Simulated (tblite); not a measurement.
Species: C7H13P.
Atom-mapped SMILES: `[CH:1]#[C:2][P@@:3](=[CH2:4])([CH3:5])[CH:6]([CH3:7])[CH3:8]` (hydrogens: H9 on C1; H10, H11 on C4; H12, H13, H14 on C5; H15 on C6; H16, H17, H18 on C7; H19, H20, H21 on C8)

Structure used (GFN2-xTB), in Å, numbered top down from 1:
```xyz
21
C7H13P angstrom
C      0.1519   -0.6909   -2.7808
C      0.4094   -0.3237   -1.6653
P      0.9170    0.2025   -0.0574
C      2.5234   -0.3126    0.1597
C      0.8877    2.0243   -0.1511
C     -0.6756   -0.1951    0.9062
C     -0.7869   -1.7146    0.9421
C     -1.9299    0.4462    0.3303
H     -0.0926   -1.0113   -3.7521
H      2.6054   -1.3964    0.2029
H      2.9596    0.1576    1.0398
H      0.8908    2.4398    0.8560
H      1.7926    2.3313   -0.6722
H      0.0104    2.3730   -0.6914
H     -0.5010    0.1736    1.9274
H      0.1421   -2.1523    1.3099
H     -1.6000   -2.0337    1.5921
H     -0.9699   -2.1010   -0.0604
H     -2.8117    0.0510    0.8331
H     -1.9195    1.5254    0.4635
H     -2.0125    0.2237   -0.7327
```

Level: GFN2-xTB in tblite, geometry and Hessian alike; calculated harmonic values, unscaled, isolated species. The method is semi-empirical: single wavenumbers can be off by several per cent or more. One conformer, not necessarily the lowest.

Harmonic wavenumbers (cm⁻¹): 57.1, 102.3, 106.9, 117.4, 158.5, 176.8, 196.3, 220.5, 249.5, 271.0, 277.2, 326.9, 348.1, 385.1, 435.2, 566.3, 654.9, 661.7, 664.6, 734.3, 753.2, 808.9, 844.8, 918.9, 928.6, 942.3, 979.2, 1004.4, 1018.7, 1137.3, 1167.4, 1230.1, 1290.8, 1298.3, 1385.8, 1402.0, 1413.0, 1421.7, 1427.3, 1488.4, 1490.9, 1498.3, 1502.2, 2199.9, 2871.3, 2955.6, 2980.4, 2993.9, 2996.6, 3008.7, 3009.5, 3011.0, 3016.0, 3017.3, 3021.2, 3036.1, 3364.0.

A = 1815, B = 1464, C = 1313 MHz; mass 128.075 u (most abundant isotopes); point group C1, symmetry number 1.

**Question.** What is the zero-point energy?

**Answer.** Half the sum of the wavenumbers: 37772 cm⁻¹ = 108.00 kcal/mol.

**Question.** What is S at 400 K and 1 bar for an ideal gas of classical rigid rotors and harmonic oscillators?

**Answer.** Translation 41.94, rotation 29.79, vibration 48.53: S = 120.3 cal/(mol K).

**Question.** And Cp and H(400 K) − H(0)?

**Answer.** Cp = 55.30 cal/(mol K), of which vibrations give 47.36 (their classical limit is 57 R = 113.3); H(400 K) − H(0) = 13.36 kcal/mol without the zero-point energy, 10.18 from vibrations.

**Question.** How do the functions run with temperature in this model?

**Answer.** 
```tsv
T (K)	S (cal/(mol K))	Cp (cal/(mol K))	H − H(0) (kcal/mol)	G − H(0) (kcal/mol)	ln q(vib)
150	80.5	29.1	2.70	-9.38	3.29
250	98.0	40.2	6.17	-18.33	6.68
298.15	105.5	45.3	8.23	-23.23	8.29
600	145.8	70.6	26.05	-61.41	17.79
900	177.6	86.1	49.73	-110.08	26.21
```

q(vib) and H(0) count from the zero-point level.

**Question.** What must be added to the electronic energy to get the Gibbs energy at 400 K and 1 bar?

**Answer.** ZPE + [H(400 K) − H(0)] − T·S = 108.00 + 13.36 − 48.10 = 73.26 kcal/mol.

**Question.** Which modes carry the vibrational entropy at 400 K?

**Answer.** 57.1 cm⁻¹: 5.14; 102.3 cm⁻¹: 3.99; 106.9 cm⁻¹: 3.90; 117.4 cm⁻¹: 3.72; 158.5 cm⁻¹: 3.13; 176.8 cm⁻¹: 2.92 cal/(mol K); the other 51 give 25.75 together.

**Question.** Blend soft modes into free rotors: weight 1/[1 + (100 cm⁻¹/ν̃)⁴] for the oscillator and the rest for a rotor with moment μB/(μ + B), μ = h/(8π²ν), B = 10⁻⁴⁴ kg m². What vibrational entropy results?

**Answer.** 46.12 cal/(mol K) in place of 48.53, which changes −T·S at 400 K by +0.97 kcal/mol.

Hindered rotation and anharmonicity are outside this model. Other conformers, if any are populated, would add a mixing term that is left out. The structure is chiral; the term R ln 2 for an equal mix with its mirror image is left out.
